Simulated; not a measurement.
Species: Rn LIX. Configuration: [Ar] 3d10.

All-electron calculation, non-relativistic Kohn-Sham, r2SCAN, spin-polarised, spherical densities, point nucleus; meta-GGA in the generalised Kohn-Sham scheme; relativity is left out, which matters for an element this heavy. Program: a radial shooting solver on a logarithmic mesh with Libxc functionals.

Energy parts (hartree):
part                       energy
total                 -19130.7949
kinetic                19129.1930
electron-nucleus      -41106.5377
Hartree                 3108.6096
exchange-correlation    -262.0598

Orbitals (lengths in bohr, moments of r in powers of bohr; r(90%) holds 90 % of the orbital's charge):
| orbital | occ. | eigenvalue (hartree) | <1/r> | r(90%) | <r^2> |
|---|---|---|---|---|---|
| 1s | 2 | -3335.980 | 85.45 | 0.0313 | 0.0004135 |
| 2s | 2 | -671.3938 | 20.26 | 0.113 | 0.006348 |
| 2p | 6 | -652.5471 | 20.28 | 0.100 | 0.004669 |
| 3s | 2 | -249.6305 | 8.146 | 0.261 | 0.03678 |
| 3p | 6 | -240.9111 | 8.092 | 0.252 | 0.03352 |
| 3d | 10 | -225.1358 | 8.002 | 0.226 | 0.02531 |

The highest occupied level is 3d at -6126.3 eV. The electron density at the nucleus is 4.555e+05 e/bohr^3.

Cost: the calculation behind this took 0.14 s of wall time on one thread (processor not recorded).
